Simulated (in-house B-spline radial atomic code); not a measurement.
Response and correlation of Db XLIV (Db43+)

Closed shell [Kr] 4d10 4f14 5s2. Computed with an all-electron radial atomic-structure program (B-spline basis): Dirac-Hartree-Fock, relativistic RPA (time-dependent Dirac-Hartree-Fock) for the response and second-order many-body perturbation theory for correlation, no-pair Dirac-Coulomb Hamiltonian, finite nucleus.

The configuration is carried over from the isoelectronic series.

| multipole (bohr³, bohr⁵, bohr⁷) | uncoupled | coupled RPA |
| --- | --- | --- |
| dipole | 0.050582 | 0.050097 |
| quadrupole | 0.0049697 | ? |
| octupole | 0.00098169 | 0.001026 |

Question: What is the coupled quadrupole polarisability?

Answer: 0.005151 atomic units, +4 % against the uncoupled value.

Question: Which subshells carry the dipole polarisability?

Answer: 5s1/2 82.3 %, 4f7/2 7.6 %, 4f5/2 5.5 %.

Question: What does the dipole shielding factor come to?

Answer: The dipole shielding factor is 0.585, against the exact N/Z = 62/105 = 0.590 of the non-relativistic theorem.

Dipole polarisability at imaginary frequency:

| u (Eh) | α(iu) (bohr³) |
| --- | --- |
| 0 | 0.0501 |
| 14.6 | 0.01793 |
| 43.8 | 0.007694 |
| 87.6 | 0.003417 |
| 146 | 0.001606 |
| 292 | 0.0005052 |
| 584 | 0.0001442 |
| 1460 | 2.495e-05 |

Question: What dispersion coefficients follow for two such ions (the dispersion part alone)?

Answer: C6 = (3/π)∫α(iu)²du = 0.01948 hartree·bohr⁶ and C8 = 0.01456 hartree·bohr⁸.

Lowest J = 1 odd-parity excitations:

```
energy (eV)  oscillator strength  leading channel  weight
     91.579                0.226     5s1/2 → p1/2   0.997
     278.87                 1.89     5s1/2 → p3/2   0.996
     755.81               0.0767     4f5/2 → d3/2   0.821
     765.05                0.695     4f7/2 → d5/2   0.818
     787.19               0.0269     4f5/2 → d5/2   0.982
     791.41                0.214     5s1/2 → p1/2   0.995
     878.73               0.0296     5s1/2 → p3/2   0.999
     958.27                0.437     4d3/2 → p1/2   0.997
```

Second-order correlation energy by the highest angular momentum of the excited pair (hartree): s -0.04842, p -0.3538, d -0.7251, f -1.22, g -1.285, h -0.4522, i -0.2107, k -0.1059.

Question: What is the second-order correlation energy at the partial-wave limit?

Answer: The listed waves sum to -4.4003 hartree; extrapolating the increments as (l + 1/2)⁻⁴ gives -4.6168 hartree, -2.03 eV per electron.

Run time: the calculation behind this took 7.8 s of wall time on one thread (processor not recorded).
